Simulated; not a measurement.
Reactions of `OC[BH][AlH][SH]`.

Calculated with an electronic-structure code (gas phase, PBE0-D4/def2-TZVP geometries, no zero-point term in ΔE). CCSD(T)/CBS adds triple-zeta CCSD(T) − MP2 to the extrapolated MP2 energy (def2 sets, frozen cores). This one scheme is used for every species. DFT in def2-TZVPP. Each species was taken in one conformer, which may not be the lowest. Close contacts that the SMILES don't draw, and that count in the energies: B···O 1.69 Å in `OC[BH][AlH][SH]`; O···B 1.68 Å in `BCO`; Al···Cl 2.52 Å in `[SiH3][CH](Cl)[AlH][SH]`; B···O 1.69 Å in `OCBBCl`.

```
                                                               reaction  ωB97X-V (kJ/mol)
                        `OC[BH][AlH][SH]` + H–F → `OCBF` + `[AlH2][SH]`              -180
                      `OC[BH][AlH][SH]` + H₂O → `[OH][AlH][SH]` + `BCO`              -163
                      `OC[BH][AlH][SH]` + H₂S → `[SH][AlH][SH]` + `BCO`              -140
           `OC[BH][AlH][SH]` + `[AlH3]` → `OC[BH][AlH2]` + `[AlH2][SH]`                 3
          `OC[BH][AlH][SH]` + `O[SiH3]` → `OCB[SiH3]` + `[OH][AlH][SH]`               -62
             `OC[BH][AlH][SH]` + `F[SiH3]` → `[SiH3][AlH][SH]` + `OCBF`               -58
     `OC[BH][AlH][SH]` + `F[SiH](F)S` → `OC[BH][AlH2]` + `F[Si](F)(S)S`                64
`OC[BH][AlH][SH]` + `OC([SiH3])Cl` → `[SiH3][CH](Cl)[AlH][SH]` + `OBCO`              -266
                   `OC[BH][AlH][SH]` + CH₃OH → `[OH][AlH][SH]` + `CBCO`              -266
              `OC[BH][AlH][SH]` + `CNBCl` → `OCBBCl` + `C[NH][AlH][SH]`                44
```

Give the CCSD(T)/CBS values in the same order. (An estimate is asked.)

The program gave: -169, -160, -142, 5, -61, -52, 69, -276, -271, 44 kJ/mol.

Largest T1 diagnostic: 0.013, for `OCBBCl`.

Wall times of runs on species here (2 to 11 atoms): PBE0-D4/def2-TZVPP single point (25 runs), 0.15 to 7.5 s each; PBE0-D4/def2-TZVP vibrational analysis (23 runs), 0.8 s to 5.3 min each. They ran on 2 to 4 threads of various AMD EPYC, Arm Neoverse and Intel Xeon processors (where recorded). Some hosts were shared with other jobs. The program was a development build.
